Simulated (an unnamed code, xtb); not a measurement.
**Isomers of C3HF2NO in order of energy**

3 gas-phase structures of C3HF2NO, from a drawn sample of its isomers (lower ones may exist). Each was relaxed with GFN2-xTB:

A. `Fc1ncoc1F`, a singlet
B. `Fc1cnc(F)o1`, a singlet
C. `Fc1coc(F)n1`, a singlet

Task: Which do you expect lowest at r2SCAN-D4/def2-SVP//GFN2-xTB, and how would the others follow?

Result: Calculated order at r2SCAN-D4/def2-SVP//GFN2-xTB: C (0.000), B (0.127), A (0.319) eV.

Energies above the lowest of each column, in eV; the last columns are at r2SCAN-D4/def2-SVP geometries:

```
structure  GFN2-xTB  HF/STO-3G  r2SCAN-D4/def2-SVP//GFN2-xTB  r2SCAN-D4/def2-SVP  CCSD(T)/def2-SVP + ΔMP2/def2-TZVPP
        C     0.000      0.032                         0.000               0.000                               0.000
        B     0.057      0.000                         0.127               0.118                               0.098
        A     0.249      0.208                         0.319               0.319                               0.287
```

CCSD(T)/def2-SVP + ΔMP2/def2-TZVPP puts C lowest; HF/STO-3G picks B. ΔMP2 is the change of the MP2 energy from the smaller to the larger basis.

Programs: unnamed code, xtb 6.7.1.

Wall-clock times with 8 atoms in the input: unnamed code (18 runs), 1.1 s to 4.9 min each. They ran on 2 threads of Intel Xeon at 2.5 GHz (Skylake/Cascade Lake). The hosts were shared with other jobs. The unnamed code was a development build.
